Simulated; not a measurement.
Trial structure: Se2Br2, start arrangement: one intended bridge.

```xyz
4

Se    -0.2744     0.0000    -2.0220
Se    -0.2744     0.0000     0.3780
Br    -1.4744     0.0000     2.4660
Br     2.0231     0.0000    -0.8220
```
Charge 0, spin multiplicity 1.

Level of theory: PBE-D3(BJ)/def2-TZVP, restricted.

After 16 energy evaluations the energy has fallen by 50.4 kcal/mol and the atoms rearrange to a network that is a twisted (dihedral 87°) chain Br–Se–Se–Br, SMILES Br[Se][Se]Br. Against the start: No longer counted as bonds: Se2–Br4 (2.59 → 3.77 Å). The end point (C2): minimum.

Final geometry:
```xyz
4

Se     0.0570    -0.7511    -1.1659
Se    -0.1519    -0.8819     1.0610
Br    -1.6875     0.8060     1.7876
Br     1.7823     0.8270    -1.6828
```

The run left the plane of its flat start without a push: numerical noise or an electronic solution of lower symmetry broke it. Bonds are judged by distance (1.2 times the sum of covalent radii, 1.32 for bridging hydrogen, 1.5 where pieces are held stiffly; atoms across a flat four-ring of two O, N, S or halogen bridges, and doubly bridged s-block atoms, are not joined).
